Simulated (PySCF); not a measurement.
C6H9NS.
Atom-mapped SMILES: `[H]/[N:1]=[CH:2]\[C@H:3]1[CH2:4][CH2:5][C:6](=[S:7])[CH2:8]1` (hydrogens: H9 on N1; H10 on C2; H11 on C3; H12, H13 on C4; H14, H15 on C5; H16, H17 on C8)

Cartesian coordinates in Å at the PBE0-D3(BJ)/def2-SVP level; atoms count from 1:
```
atom  x, y, z in Å
N1     3.042    0.537    0.478
C2     1.781    0.458    0.552
C3     0.811    0.124   -0.550
C4     0.062   -1.195   -0.264
C5    -1.079   -0.792    0.671
C6    -1.396    0.645    0.330
S7    -2.654    1.503    0.883
C8    -0.333    1.149   -0.615
H9     3.351    0.344   -0.483
H10    1.326    0.654    1.542
H11    1.371    0.071   -1.497
H12   -0.344   -1.586   -1.211
H13    0.717   -1.972    0.155
H14   -1.977   -1.424    0.606
H15   -0.767   -0.823    1.730
H16   -0.046    2.187   -0.393
H17   -0.772    1.157   -1.629
```

Computed with PySCF at PBE0/def2-SVPD, non-relativistic, on one gas-phase PBE0-D3(BJ)/def2-SVP geometry that isn't relaxed in the solvent. The solvent is an IEF-PCM continuum (Bondi radii, 1.10 Å for H, scaled by 1.2). Specific hydrogen bonds and non-electrostatic terms are outside this model.

Gas phase at PBE0/def2-SVPD: HOMO -6.49 eV, LUMO -2.27 eV, dipole 3.30 D.

Task: What does the continuum do to the energy, the frontier levels and the dipole at PBE0/def2-SVPD in acetone?

Result: 
```json
{"solvent": "acetone", "ε": "20.49", "E(solvent) − E(gas) (kcal/mol)": "-9.02", "polarisation term (kcal/mol)": "-11.34", "distortion of the solute (kcal/mol)": "2.32", "HOMO (eV)": "-6.59", "LUMO (eV)": "-2.17", "dipole (D)": "4.64"}
```

Polarisation term: ½ Σ q·V over the induced surface charges. Distortion: the rise of the solute's own energy as its density leaves the gas-phase optimum.

Task: Which radius a makes the point-dipole formula ΔE = −[(ε − 1)/(2ε + 1)]·μ²/a³ give the value in acetone, with the gas-phase dipole?

Result: μ = 1.297 au and |ΔE| = 0.01437 Eh give a = 2.00 Å; the farthest nucleus lies 3.30 Å from the centroid of the nuclei, so such a sphere wouldn't even hold the nuclei. The formula assumes a rigid point dipole at the centre of a sphere.

Task: Give the dipole vector in the frame of the coordinates (D, pointing from negative to positive charge), gas and acetone.

Result: Gas (0.22, -2.19, -2.46), solvent (0.63, -3.09, -3.41). Its length changes by +41 % and its direction by 4°.

Task: How does the static polarisability (PBE0/def2-SVPD, frozen core, with the continuum's full static response) change?

Result: 
| medium | isotropic (au) | principal values (au) | ⟨r²⟩ of the electrons (bohr²) |
| --- | --- | --- | --- |
| gas | 98.3 | 79.2, 87.7, 128.1 | 1324.0 |
| acetone | 136.7 | 112.0, 123.9, 174.1 | 1327.5 |

The isotropic value in acetone is 1.39 times the gas-phase one; no cavity-field correction is applied. ⟨r²⟩ is taken about the centre of nuclear charge.

Timing: of two timed runs behind this (TDDFT PBE0/def2-SVPD; inputs of 17 atoms), the shorter took 54 s of wall time and the longer 61 s, on one thread (processor not recorded).
